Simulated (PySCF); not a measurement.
An unknown is described by computed data only.

Formula: C4H5N3O.

| Property | Result |
| --- | --- |
| 1H NMR | chemical shifts (computed TMS as zero) by class: 10.28 (1 H), 7.99 (1 H), 4.37 (3 H) ppm [GIAO PBE0/pcSseg-1] |
| Triplet | lowest triplet excitation (Tamm–Dancoff): 3.19 eV [TDA PBE0/def2-SVPD] |
| Polarisability | 70.0 au [PBE0/def2-SVPD] |
| UV, strongest line | among the 8 lowest singlet transitions: S4 at 5.98 eV (207 nm, f = 0.171) [TDDFT PBE0/def2-SVPD] |
| Rotational structure | rotational constants A, B, C: 3.946, 2.108, 1.386 GHz [GFN2-xTB] |
| 13C NMR | chemical shifts (computed TMS as zero) by class: 188.6 (1 C), 154.7 (1 C), 154.4 (1 C), 40.1 (1 C) ppm [GIAO PBE0/pcSseg-1] |

Gas-phase values; electronic properties from PySCF, density fitting. Levels stand in brackets. One conformer (not necessarily the lowest) at the GFN2-xTB geometry, without solvent, vibrations or thermal averaging. Each NMR value is the plain mean over a class of atoms that symmetry, rotation or inversion makes alike.

Problem. Propose a structure and show how it fits.

Solution. Numbering: `[CH3:1][n:2]1[n:3][cH:4][n:5][c:6]1[CH:7]=[O:8]`. Its formula, C4H5N3O, gives 4 degrees of unsaturation: 1 ring and 3 π bonds in the structure found (Kekulé form). 4 carbons fall into 4 classes; from least to most shielded: aldehyde carbon [C7] (188.6 ppm), substituted aromatic carbon [C6] (154.7 ppm), aromatic CH next to a ring nitrogen [C4] (154.4 ppm), N-methyl carbon [C1] (40.1 ppm). Hydrogen classes from least to most shielded: 1 H on an aldehyde carbon, C7 (10.28 ppm), 1 H on an aromatic CH next to a ring nitrogen, C4 (7.99 ppm), 3 H on an N-methyl carbon, C1 (4.37 ppm). The optimised geometry has point group Cs and is an asymmetric top. Structure: `Cn1ncnc1C=O`. Computed isomers that give other values at the same levels: `Cn1ncc(C=O)n1` (13C chemical shifts (computed TMS as zero) by class: 189.2 (1 C), 152.9 (1 C), 140.7 (1 C), 42.0 (1 C) ppm); `Cn1cc(C=O)nn1` (13C chemical shifts (computed TMS as zero) by class: 191.3 (1 C), 154.6 (1 C), 133.0 (1 C), 36.3 (1 C) ppm); `COc1cnncn1` (13C chemical shifts (computed TMS as zero) by class: 169.5 (1 C), 160.7 (1 C), 147.8 (1 C), 55.5 (1 C) ppm). The assignments are read from this structure; whether some other isomer fits the data as well wasn't checked.

Shape of the structure used: `[CH3:1][n:2]1[n:3][cH:4][n:5][c:6]1[CH:7]=[O:8]`: N5–C6–C7–O8 180°.

Wall time of the runs with 13 atoms in the input: PBE0/pcSseg-1 NMR shielding (4 runs), 14 to 56 s each; TDDFT PBE0/def2-SVPD, 98 s. They ran on one thread of various Arm Neoverse and Intel Xeon processors (where recorded). The times give a sense of scale, and aren't a controlled comparison. Some hosts were shared, so the times are rough.
